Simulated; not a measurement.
Polarisability of the protactinium ion Pa3+, [Rn] 5f2, at imaginary frequency. All-electron calculation, scalar-relativistic Kohn-Sham, LB94 model potential, spin-polarised, spherical densities, finite nucleus; open shells are filled with parallel spins first (spin-orbit coupling, left out, can overturn this in heavy ions); Fermi nuclear charge, rms radius 5.6995 fm. Program: a radial shooting solver on a logarithmic mesh with Libxc functionals. Response by self-consistent Sternheimer equations with the Hartree and adiabatic LDA kernel, the relativistic mass of each level held fixed and spin-orbit coupling left out.

| w (hartree) | alpha1(iw) (bohr^3) |
|---|---|
| 0.00266 | 11.73 |
| 0.0143 | 11.69 |
| 0.0360 | 11.50 |
| 0.0697 | 11.02 |
| 0.118 | 10.28 |
| 0.186 | 9.514 |
| 0.280 | 8.791 |
| 0.413 | 7.985 |
| 0.605 | 6.910 |
| 0.892 | 5.476 |
| 1.35 | 3.829 |
| 2.12 | 2.310 |
| 3.59 | 1.172 |
| 6.94 | 0.4504 |
| 17.5 | 0.1046 |

Static values: alpha1 = 11.73 bohr^3 (1.738 angstrom^3; uncoupled 23.87). C6 = 79.61, triple-dipole C9 = 575.8 atomic units. One-pole (London) frequency 4 C6 / (3 alpha1^2) = 0.771 hartree, against 1.169 for minus the highest occupied eigenvalue.

The run behind this took 1.5 s (wall time) on one thread (processor not recorded).
